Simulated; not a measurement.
Coupled-cluster diagnostics for FeO₃.

Geometry of the singlet (PBE0-D4/def2-TZVP):

| atom | x (Å) | y (Å) | z (Å) |
| --- | --- | --- | --- |
| Fe1 | -0.167 | 0.707 | 0.166 |
| O2 | 0.475 | -2.017 | -0.474 |
| O3 | 0.198 | -0.838 | -0.197 |
| O4 | -0.506 | 2.147 | 0.505 |

Correlated methods freeze 8 core orbitals; core or outer-core shells of Fe are correlated, in sets that lack core-valence functions. The structure holds one bond between oxygen atoms, so isomers without such links may lie far lower. The structure comes from a short search, and lower isomers may exist.

Geometry of the charge 0 triplet (PBE0-D4/def2-TZVP):

Cartesian coordinates in Å:
```
Fe 0.6508 0.3764 0.2857
O -1.7860 -1.0330 -0.7836
O -0.8002 -0.4629 -0.3507
O 1.9354 1.1195 0.8486
```

Geometry of the charge 0 quintet (PBE0-D4/def2-TZVP):

Cartesian coordinates in Å:
```
Fe 0.333 0.418 -0.606
O -0.932 -1.167 1.694
O -0.406 -0.509 0.739
O 1.005 1.258 -1.827
```

Estimate the CCSD(T) correlation energy, the shares of MP2 and (T), T1 and the reference's ⟨S²⟩ for: charge 0, triplet, own geometry in def2-TZVPP; charge 0, quintet, own geometry in def2-TZVPP; and the rough time on 4 threads of Intel Xeon on a shared host.


```
                          state       basis  correlation (eV)  MP2 share (%)  (T) share (%)     T1  ⟨S²⟩ (pure)  wall time                      remarks
charge 0, triplet, own geometry  def2-TZVPP           -34.111           93.0            4.4  0.060  3.91 (2.00)    6.4 min  large T1, spin-contaminated
charge 0, quintet, own geometry  def2-TZVPP           -34.538           92.5            4.3  0.073  7.04 (6.00)      5 min  large T1, spin-contaminated
```
Customary marks for T1 are 0.02 (closed shells), 0.045 (open shells) and about 0.05 (3d metals). T1 exceeds 0.02 in 2 of 2 rows and 0.045 in 2; the higher it lies, the less the single-reference result can be trusted.
